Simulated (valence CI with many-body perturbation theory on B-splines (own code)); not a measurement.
Missing levels of Es⁸⁶⁺

Method: relativistic CI+MBPT: three valence electrons over a frozen Dirac-Fock core [Ne], radial functions for each j: 11 s, 11 p, 9 d, 7 f, 5 g, 2 h, 1 i, with the one-electron correlation potential Σ1 (screened to all orders), the two-electron term Σ2, the three-electron term Σ3, Breit, model QED; selected single and double excitations, second order for the rest (own B-spline code, finite nucleus).

The last digits are not significant, and no measured levels were compared; by estimate large intervals hold to a few tenths of a per cent, small ones and those within an open d or f shell to about a per cent.

```csv
Level,E (eV)
(3s^2 3p1/2) J=1/2,0.0
(3s 3p1/2^2) J=1/2,276.4
(3s^2 3p3/2) J=3/2,?
(3s 3p1/2 3p3/2) J=3/2 [a],?
(3s 3p1/2 3p3/2) J=5/2,?
(3s 3p1/2 3p3/2) J=3/2 [b],1817.5
(3s 3p1/2 3p3/2) J=1/2,1839.8
(3s^2 3d3/2) J=3/2,1888.5
(3s 3p1/2 3d3/2) J=3/2 [a],2070.0
(3s 3p1/2 3d3/2) J=5/2,2100.0
(3p1/2^2 3p3/2) J=3/2,?
(3s 3p1/2 3d3/2) J=1/2,2142.2
(3s 3p1/2 3d3/2) J=3/2 [b],2162.2
(3s^2 3d5/2) J=5/2,?
(3p1/2^2 3d3/2) J=3/2,2402.8
(3s 3p1/2 3d5/2) J=5/2 [a],2413.0
(3s 3p1/2 3d5/2) J=7/2,2436.3
(3s 3p1/2 3d5/2) J=5/2 [b],2451.1
(3s 3p1/2 3d5/2) J=3/2,2455.3
(3p1/2^2 3d5/2) J=5/2,?
```

Levels are named by their leading jj configuration (3d3/2^4 stands for four electrons in 3d with j = 3/2), which in mixed levels can hold well under half, so a name can repeat and another be missing. Letters in brackets count levels of one name in rising energy.

**Question.** The levels stand in rising order. What does the calculation give for the missing energies?

**Answer.** (3s^2 3p3/2) J=3/2 1539.6; (3s 3p1/2 3p3/2) J=3/2 [a] 1768.1; (3s 3p1/2 3p3/2) J=5/2 1795.7; (3p1/2^2 3p3/2) J=3/2 2100.1; (3s^2 3d5/2) J=5/2 2179.1; (3p1/2^2 3d5/2) J=5/2 2740.7.

Cost: the calculation behind this took 95 s on one thread of AMD EPYC 7B13 (Zen 3). The host was shared with other jobs, which can slow a run.
